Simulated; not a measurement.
Reactions of FH$_{6}$NOSi$_{2}$, SMILES `N[SiH](F)[SiH2]O`.

Isolated molecules relaxed with PBE0-D4/def2-TZVP; ΔE leaves out vibrations. CCSD(T)/CBS is the MP2 limit (def2-TZVPP, def2-QZVPP) plus CCSD(T) − MP2 in def2-TZVPP, frozen cores. This one scheme is used for every species. Functionals use def2-TZVPP. B3LYP here is the variant with VWN-RPA as its local correlation; programs differ in this. For Ga outer-core shells are correlated without core-valence functions, which leaves a few kJ/mol of doubt a bond. Scalar relativity is left out up to krypton. One conformer a species, not always the lowest.

| reaction | PBE-D4 (kJ/mol) | B3LYP-D4 (kJ/mol) | r2SCAN-D4 (kJ/mol) |
| --- | --- | --- | --- |
| `N[SiH](F)[SiH2]O` → `O[SiH2]F` + `N[SiH]` | 147 | 135 | 154 |
| `N[SiH](F)[SiH2]O` + CH₄ → `C[SiH](N)[SiH2]O` + H–F | 145 | 161 | 159 |
| `N[SiH](F)[SiH2]O` + `[NH2][GaH2]` → `[NH2][GaH][SiH2]O` + `N[SiH2]F` | -19 | -24 | -22 |
| `N[SiH](F)[SiH2]O` + `CSBCl` → `CS[SiH2]O` + `N[SiH](F)BCl` | 39 | 30 | 34 |
| `N[SiH](F)[SiH2]O` + `N[SiH](N)Cl` → `N[Si@H](F)N[Si@@H](N)Cl` + `O[SiH3]` | -71 | -92 | -90 |
| `N[SiH](F)[SiH2]O` + `C=C[SiH](O)O` → `C=C[SiH](O)O[SiH2]O` + `N[SiH2]F` | -120 | -148 | -144 |
| `N[SiH](F)[SiH2]O` + `[OH][Al]1[CH2][CH2]1` → `O[SiH2][SiH](O)F` + `[NH2][Al]1[CH2][CH2]1` | 1 | 0 | -1 |
| `N[SiH](F)[SiH2]O` + `SCOBCl` → `O[SiH2]OCS` + `N[SiH](F)BCl` | 43 | 34 | 35 |
| `N[SiH](F)[SiH2]O` + PH₃ → `N[SiH](F)P` + `O[SiH3]` | -30 | -34 | -37 |
| `N[SiH](F)[SiH2]O` + `N[SiH](F)S` → `N[Si@@H](F)S[Si@@H](N)F` + `O[SiH3]` | -74 | -85 | -88 |

(1) Give the CCSD(T)/CBS values in the same order. (Best estimate.)

Largest T1 diagnostic: 0.015, for `N[SiH]`.

Results:

(1) Computed: 137, 153, -28, 25, -97, -151, -1, 28, -39, -90 kJ/mol.

Wall times of runs on species here (2 to 15 atoms): PBE-D4/def2-TZVPP single point (26 runs), 0.2 to 17 s each on 2 to 4 threads, plus one NVIDIA H100 GPU for 3 of the runs; PBE0-D4/def2-TZVP vibrational analysis (20 runs), 1.2 s to 3.6 min each on 2 to 4 threads, plus one NVIDIA H100 GPU for one of the runs. They ran on various AMD EPYC, Arm Neoverse and Intel Xeon processors (where recorded). Some hosts and some GPUs were shared, so the times are rough. The program was a development build.
